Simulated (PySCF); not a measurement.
Species: C$_{4}$H$_{5}$ (charge -1, singlet). 
Coordinates optimised at B3LYP-D3(BJ)/def2-TZVP (unnamed code):
```xyz
9

C      1.5379    -0.0051     0.0090
C      0.0601     0.0622    -0.0774
C     -0.9936     0.7136     0.3225
C     -1.1045    -0.8448    -0.2461
H      1.8052    -0.9240     0.5511
H      2.0006    -0.0876    -0.9829
H      1.9780     0.8591     0.5226
H     -1.2837     1.3596     1.1448
H     -1.4989    -0.7628    -1.2838
```
Charge -1, spin multiplicity 1.

Dispersion corrections to the total energy (kcal/mol) from the dftd3 and dftd4 libraries through PySCF: D3(BJ) without and D4 with the three-body term, each with the damping fitted for the functional named.

```tsv
functional	D3(BJ)	D4
BHLYP	-4.52	___
LC-wPBE	-3.12	-4.47
PW6B95	-1.59	-3.56
TPSS	___	-5.50
HSE06	-2.12	-3.10
r2SCAN	-0.94	-1.01
BLYP	-7.28	___
```

Problem. Fill in the missing entries.

Solution. 
- BHLYP, D4: -4.45
- TPSS, D3(BJ): -4.31
- BLYP, D4: -9.19
